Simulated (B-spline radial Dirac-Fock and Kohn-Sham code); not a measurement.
## Fm⁷⁺: non-radiative channels of the L1 vacancy

System: Fm⁷⁺, [Rn] 5f7.

Calculated with a radial B-spline solver, using a relativistic independent-particle model: LDA orbitals of the hole state, radiative multipoles to third order, Auger rates from the Coulomb interaction with a continuum orbital, Dirac-Fock energies. Kinetic energies are configuration averages from the vacuum level; the two-hole energies are estimated from single-hole states.

```
transition  kinetic energy (eV)  width (meV)  share (%)
   L1-L2N7                190.9          259        1.9
   L1-L3M3               1038.8          410        3.0
   L1-L3M4               1675.0         3350       24.4
   L1-L3M5               1949.6         3940       28.7
   L1-L3N4               5456.5          568        4.1
   L1-L3N5               5527.1          654        4.8
   L1-L3N6               5945.2          327        2.4
   L1-L3N7               5964.4          384        2.8
   L1-M1M3              14734.8          258        1.9
   L1-M4M5              18088.0          272        2.0
```

Coster-Kronig rates are the weakest part of this model and often come out 1.5 to 2.5 times too large. The listed channels hold 76 % of the non-radiative rate. Summed by principal shells, of 13.7 eV in all: LLM 56.1 %, LLN 20.8 %, LMM 10.5 %, LLO 5.2 %, LMN 4.8 %, LMO 1.1 %.
